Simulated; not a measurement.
# Two structures, one formula

Two relaxed structures of C$_{2}$H$_{4}$SSi, singlet (PBE0-D4/def2-TZVP; forces vanish, vibrations not checked).

A:

Si1  (-0.345, 1.050, -0.190)
C2  (-0.081, -0.517, 0.416)
C3  (-0.383, -1.941, 0.285)
S4  (0.744, -1.452, 1.616)
H5  (-1.236, 1.255, -1.346)
H6  (0.304, 2.225, 0.417)
H7  (-1.357, -2.300, 0.606)
H8  (0.071, -2.499, -0.529)
(Å)

B:

```tsv
atom	x (Å)	y (Å)	z (Å)
Si1	0.0386	1.2316	-0.3859
C2	0.0327	-0.5008	0.2121
C3	-0.2768	-1.7414	0.2923
S4	0.9339	-1.4680	1.5774
H5	-0.9163	1.3487	-1.5159
H6	-0.3638	2.1181	0.7328
H7	1.4129	1.5742	-0.8253
H8	-0.8612	-2.5625	-0.0875
```

Program: an electronic-structure code. Basis: def2-TZVPP. Cores are frozen in the correlated methods. B3LYP uses VWN-RPA correlation.

Task: Which structure is lower at CCSD(T), and by how much? (To be estimated.)

Result: By the calculation: A, by 2.25 kcal/mol (electronic energy, against the other). By their contacts, A is C₂H₄SSi ([SiH2]=C1CS1) and B is C₂H₄SSi ([SiH3]C1=CS1).

Task: Do the other methods give the same order? (Judge from chemistry; the calculation decides.)

Result: The calculation gives: Not all: HF gives the other order.

```json
{"method": "PBE-D4", "E(B) − E(A) (kcal/mol)": "7.38"}
{"method": "r2SCAN-D4", "E(B) − E(A) (kcal/mol)": "6.13"}
{"method": "PBE0-D4", "E(B) − E(A) (kcal/mol)": "5.91"}
{"method": "B3LYP-D4", "E(B) − E(A) (kcal/mol)": "2.86"}
{"method": "wB97M-V", "E(B) − E(A) (kcal/mol)": "1.51"}
{"method": "HF", "E(B) − E(A) (kcal/mol)": "-5.82"}
{"method": "MP2", "E(B) − E(A) (kcal/mol)": "3.05"}
{"method": "CCSD", "E(B) − E(A) (kcal/mol)": "1.08"}
{"method": "CCSD(T)", "E(B) − E(A) (kcal/mol)": "2.25"}
```

T1 diagnostic: at most 0.015. The restricted Hartree–Fock reference is unstable towards an unrestricted one at one or more of these structures.

For scale, one of the runs: CCSD(T)/def2-TZVPP, 202 basis functions, launched by `dft run in.yaml --threads 2 --pin off --events-out ev --progress --plain --max-ram 4352MiB`. Hardware: 2 CPU threads of an Arm Neoverse V2, shared host. Wall time 46 s; peak host memory 2.4 GiB.
